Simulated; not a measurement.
All-electron atom: Ac+ in [Rn] 7s2. Calculated with a radial shooting solver on a logarithmic mesh with Libxc functionals: non-relativistic Kohn-Sham, r2SCAN, spin-polarised, spherical densities, point nucleus; meta-GGA in the generalised Kohn-Sham scheme; relativity is left out, which matters for an element this heavy.

Radial electron density D(r) = 4 pi r^2 rho(r):

```
   r/bohr * D(r) (the largest magnitude, 164, reaches the edge; | marks zero)
 0.002794 |         *
 0.003279 |            *
 0.003848 |               *
 0.004515 |                   *
 0.005299 |                      *
 0.006218 |                           *
 0.007356 |                               *
 0.008632 |                                  *
  0.01013 |                                    *
  0.01189 |                                      *
  0.01395 |                                     *
  0.01637 |                                    *
  0.01921 |                                   *
  0.02254 |                                   *
  0.02646 |                                    *
  0.03105 |                                        *
  0.03643 |                                              *
  0.04275 |                                                   *
  0.05017 |                                                      *
  0.05888 |                                                     *
   0.0691 |                                                 *
  0.08108 |                                              *
  0.09515 |                                              *
   0.1117 |                                                  *
    0.131 |                                                    *
   0.1538 |                                                 *
   0.1805 |                                         *
   0.2118 |                                  *
   0.2485 |                                 *
   0.2916 |                                     *
   0.3422 |                                     *
   0.4016 |                              *
   0.4713 |                    *
   0.5531 |             *
    0.649 |           *
   0.7616 |          *
   0.8938 |        *
    1.049 |     *
    1.241 |   *
    1.456 |  *
    1.709 | *
    2.005 | *
    2.353 |*
    2.761 |*
     3.24 *
    3.803 *
    4.463 *
    5.237 *
    6.146 *
    7.212 *
    8.463 *
    9.932 *
    11.65 *
```

D(r) has 4 maxima, at r = 0.0128, 0.0522, 0.132, 0.318 bohr, and minima at 0.0218, 0.0871, 0.231 bohr, inside which lie 1.92, 11.40, 30.64 electrons.

The calculation behind this took 0.44 s on one thread (processor not recorded).
